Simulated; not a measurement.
Consider the substitution at a C–C bond: `CC(C)(C)[CH2][Hf]([F])([F])[F]` + H–F → `CC(C)(C)F` + `[CH3][Hf]([F])([F])[F]`.

Program: an electronic-structure code. Geometries: PBE0-D4/def2-TZVP. ΔE: electronic, gas phase. CCSD(T)/CBS adds triple-zeta CCSD(T) − MP2 to the extrapolated MP2 energy (def2 sets, frozen cores). This one scheme is used for every species. Functionals use def2-TZVPP. B3LYP here is the variant with VWN-RPA as its local correlation; programs differ in this. HSE06 is defined as in plane-wave codes. Elements past krypton have def2 core potentials. For Hf outer-core shells are correlated without core-valence functions, which leaves a few kJ/mol of doubt a bond. Each species was taken in one conformer, which may not be the lowest.

```csv
level,ΔE (kJ/mol),difference from CCSD(T)/CBS
PBE0-D4,-1.7,-12.7
B3LYP-D4,-11.4,-22.4
HSE06-D4,-2.0,-13.0
BHLYP-D4,-11.1,-22.1
PBE,-18.2,-29.2
BLYP,-39.0,-50.0
BHLYP,-28.8,-39.8
RPA@PBE/def2-TZVPP,10.5,-0.5
MP2/def2-TZVPP,26.2,15.2
SCS-MP2/def2-TZVPP,12.3,1.3
CCSD(T)/CBS,11.0,0
```

Largest T1 diagnostic among the species: 0.016.

The D4 term adds +20.7 kJ/mol with B3LYP and +12.0 kJ/mol with PBE0; it sums over pairs of atoms, weighted by their polarisabilities, and B3LYP, whose exchange is more repulsive, gets the larger term. From BLYP to BHLYP (50 % exact exchange), in def2-TZVPP and without D4, ΔE moves by +10.2 kJ/mol. In def2-TZVPP, CCSD(T) changes the Hartree–Fock value by +52.4 kJ/mol (the triples alone add +6.3 kJ/mol) and MP2 changes it by +66.4 kJ/mol.

CCSD(T)/CBS has its own doubt, a few kJ/mol and more with outer-core shells, so smaller differences from it don't rank the levels.

Wall-clock times of runs on species here (2 to 20 atoms): PBE0-D4/def2-TZVPP single point (4 runs), 0.15 to 3.8 s each on 2 to 4 threads, plus one NVIDIA H100 GPU for one of the runs; CCSD(T)/def2-TZVPP single point (4 runs), 0.25 s to 3 min each on 2 to 4 threads, plus one NVIDIA H100 GPU for one of the runs. They ran on various AMD EPYC and Arm Neoverse processors (where recorded). Some hosts and some GPUs were shared, and the program was a development build.
